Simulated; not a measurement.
Results of a calculation; reference values are marked as such.
Species: the polonium ion Po55+. Configuration: [Ar] 3d10 4s1. Level of theory: Dirac Kohn-Sham, LB94 model potential, spin-unpolarised, spherical densities, finite nucleus; Fermi nuclear charge, rms radius 5.5628 fm (a radial shooting solver on a logarithmic mesh with Libxc functionals).

Unscreened Slater integrals over Kohn-Sham orbitals (cm^-1). Large and small components are both included. Empty in this configuration: 4p1/2.

integral,value
"F0(4s1/2,4s1/2)",607720
"F0(4s1/2,3d5/2)",758220
"G2(4s1/2,3d5/2)",74898
"F0(4s1/2,3d3/2)",762880
"G2(4s1/2,3d3/2)",73749
"F0(4s1/2,3p3/2)",742410
"G1(4s1/2,3p3/2)",78599
"F0(4s1/2,4p1/2)",613280
"G1(4s1/2,4p1/2)",403740
"F0(3d5/2,3d5/2)",1305700
"F2(3d5/2,3d5/2)",671190
"F4(3d5/2,3d5/2)",433210
"F0(3d5/2,3d3/2)",1325800
"F2(3d5/2,3d3/2)",677290
"G2(3d5/2,3d3/2)",660690
"G4(3d5/2,3d3/2)",426180
"F0(3d5/2,3p3/2)",1211000
"F2(3d5/2,3p3/2)",578580
"G1(3d5/2,3p3/2)",612170
"G3(3d5/2,3p3/2)",409680
"F0(3d5/2,4p1/2)",773340
"G3(3d5/2,4p1/2)",79135
"F0(3d3/2,3d3/2)",1347200
"F2(3d3/2,3d3/2)",684990
"F0(3d3/2,3p3/2)",1226700
"F2(3d3/2,3p3/2)",576070
"G1(3d3/2,3p3/2)",597090
"G3(3d3/2,3p3/2)",399470
"F0(3d3/2,4p1/2)",778570
"G1(3d3/2,4p1/2)",77759
"F0(3p3/2,3p3/2)",1156200
"F2(3p3/2,3p3/2)",575310
"F0(3p3/2,4p1/2)",756650
"G2(3p3/2,4p1/2)",82023
"F0(4p1/2,4p1/2)",619690

Timing: the run behind this needed 0.06 s (wall time) on one thread (processor not recorded).
